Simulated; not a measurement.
All-electron atom: U XXXII in [Kr] 4d10 4f14 5s1.

All-electron calculation, scalar-relativistic Kohn-Sham, SCAN, spin-unpolarised, spherical densities, finite nucleus; meta-GGA in the generalised Kohn-Sham scheme; Fermi nuclear charge, rms radius 5.8571 fm. Program: a radial shooting solver on a logarithmic mesh with Libxc functionals.

Energy parts (hartree):
part                       energy
total                 -27528.3391
kinetic                32394.6296
electron-nucleus      -67602.7941
Hartree                 8118.4196
exchange-correlation    -438.5941

Orbitals (lengths in bohr, moments of r in powers of bohr):
orbital	occ.	eigenvalue (hartree)	<1/r>
1s	2	-4298.624	122.6
2s	2	-832.1969	28.93
2p	6	-697.3700	24.17
3s	2	-234.7584	10.69
3p	6	-197.1238	9.345
3d	10	-164.4025	8.664
4s	2	-83.24155	4.690
4p	6	-70.76065	4.152
4d	10	-58.15015	3.776
4f	14	-44.92110	3.465
5s	1	-39.67582	2.340

The highest occupied level is 5s at -1079.6 eV. The electron density at the nucleus is 6.758e+06 e/bohr^3 (large components only). For comparison, the ionisation energy in NIST's Atomic Spectra Database is 1110 eV (theoretical). In exact Kohn-Sham theory the highest level is minus the ionisation energy; the functional's error, spin-orbit coupling or QED terms that a run lacks, the filling of open shells and the uncertainty of a tabulated value can all part the two. Summed over all electrons, <r^2> = 5.155 bohr^2, which gives a Langevin (diamagnetic) susceptibility term of -4.08 x 10^-6 cm^3/mol. The density falls to 0.001 e/bohr^3 at r = 1.25 bohr.

Beside tabulated values, note that spin-unpolarised runs miss the spin-polarisation part of the exchange energy of open shells, and scalar-relativistic runs lack spin-orbit coupling.

Timing: the calculation behind this took 0.11 s on one thread (processor not recorded).
